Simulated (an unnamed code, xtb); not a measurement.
## Relative energy of two structures of BClGeH3In

We compare a, a singlet given by its coordinates, with b, a singlet given by its coordinates. Both are isolated molecules in the gas phase, relaxed with B3LYP-D3(BJ)/def2-SVP.

a (Å):

```yaml
atoms:
  - { symbol: B, position_ang: [-0.5319, 0.5870, -1.6153] }
  - { symbol: Cl, position_ang: [-3.5463, 0.9362, -0.4780] }
  - { symbol: Ge, position_ang: [-1.7518, -0.6332, -0.4270] }
  - { symbol: In, position_ang: [-2.1330, 2.8788, -2.1118] }
  - { symbol: H, position_ang: [0.5803, 0.1794, -1.8899] }
  - { symbol: H, position_ang: [-1.2042, 0.7584, -2.6584] }
  - { symbol: H, position_ang: [-0.4549, 1.6501, -0.9558] }
```

Close contacts (Å): B1–Ge3 2.10, B1–In4 2.84, Cl2–Ge3 2.38, Cl2–In4 2.91, B1–H5 1.22, B1–H6 1.25, B1–H7 1.25, In4–H6 2.38, In4–H7 2.38.

b (Å):

```csv
atom,x (Å),y (Å),z (Å)
B,-1.9222,1.1324,-0.5585
Cl,-0.5650,1.4830,0.6076
Ge,-1.4165,0.2857,-2.2694
In,0.5391,2.4766,-2.1395
H,-2.4704,-0.0536,-3.3376
H,-0.3186,-0.8037,-2.2089
H,-2.9314,1.7505,-0.3445
```

Close contacts (Å): B1–Cl2 1.82, B1–Ge3 1.97, Cl2–In4 3.12, Ge3–In4 2.94, B1–H7 1.20, Ge3–H5 1.54, Ge3–H6 1.55.

Task: Estimate E(b) − E(a) at the level CCSD(T)/def2-SVP + ΔMP2/def2-TZVPP.

Result: Not settled: CCSD(T)/def2-SVP + ΔMP2/def2-TZVPP gives E(b) − E(a) = +11.4 kJ/mol, but this leans on the basis-set step: CCSD(T) alone gives +0.7 kJ/mol.

How the difference moves with the method:

```csv
level,geometry,E(b) − E(a) (kJ/mol),departure from the last row (kJ/mol),"job, with rough time for the two"
B3LYP-D3(BJ)/def2-SVP,B3LYP-D3(BJ)/def2-SVP,+28.4,+17.0,"optimisation, 68 s"
HF/def2-SVP,B3LYP-D3(BJ)/def2-SVP,+13.0,+1.6,part of the CCSD(T) run
MP2/def2-SVP,B3LYP-D3(BJ)/def2-SVP,−7.3,−18.8,part of the CCSD(T) run
CCSD(T)/def2-SVP,B3LYP-D3(BJ)/def2-SVP,+0.7,−10.7,single point
CCSD(T)/def2-SVP + ΔMP2/def2-TZVPP,B3LYP-D3(BJ)/def2-SVP,+11.4,,"single point, 43 s"
```

MP2/def2-SVP puts the two in the other order. CCSD(T)/def2-SVP finds them nearly level. The largest departure from CCSD(T)/def2-SVP + ΔMP2/def2-TZVPP is that of MP2/def2-SVP, 18.8 kJ/mol. Levels run at GFN2-xTB geometries aren't shown. The last row adds to CCSD(T) the change of the MP2 difference between the two basis sets, here +10.7 kJ/mol.

With harmonic frequencies from B3LYP-D3(BJ)/def2-SVP (ideal gas, rigid rotor, one conformer each, 298.15 K, 1 atm): on the last row, ΔE + ΔZPE = +8.2 kJ/mol. A mode under 50 cm⁻¹ makes harmonic enthalpies and free energies unreliable, so none is given.

The correlated steps freeze 19 core orbitals; the filled d shell of Ge and In is correlated, in a basis made for valence electrons. Atoms past krypton carry core potentials in the def2 sets and no spin–orbit term is included. Codes used: unnamed code; the last row on 2 threads of Arm Neoverse V1 on a shared host.
